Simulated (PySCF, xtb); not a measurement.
1-(chloromethyl)-1-methylcyclopropane (C₅H₉Cl), SMILES C(C1(CC1)C)Cl. The values are those of a single conformer.

Harmonic wavenumbers (cm⁻¹) from xtb 6.7.1 with GFN2-xTB at its own minimum, in rising order: 72, 171, 178, 308, 342, 362, 440, 714, 766, 799, 886, 911, 934, 961, 989, 1056, 1069, 1088, 1109, 1145, 1154, 1238, 1295, 1387, 1414, 1435, 1441, 1489, 1491, 1500, 2972, 2988, 3014, 3030, 3049, 3090, 3094, 3097, 3113.

Q: What does PySCF with PBE-D3(BJ)/def2-SVP give at its own minimum? (An estimate is asked for; the answer gives what the named calculation found.)

A: 96, 186, 222, 308, 343, 359, 433, 700, 724, 755, 854, 863, 903, 930, 943, 992, 1020, 1035, 1070, 1128, 1135, 1228, 1298, 1317, 1358, 1385, 1399, 1413, 1425, 1451, 2965, 3003, 3051, 3057, 3063, 3070, 3073, 3147, 3158. Paired by order, the mean absolute difference is 33 cm⁻¹ and the zero-point energies are 79.5 and 78.4 kcal/mol.
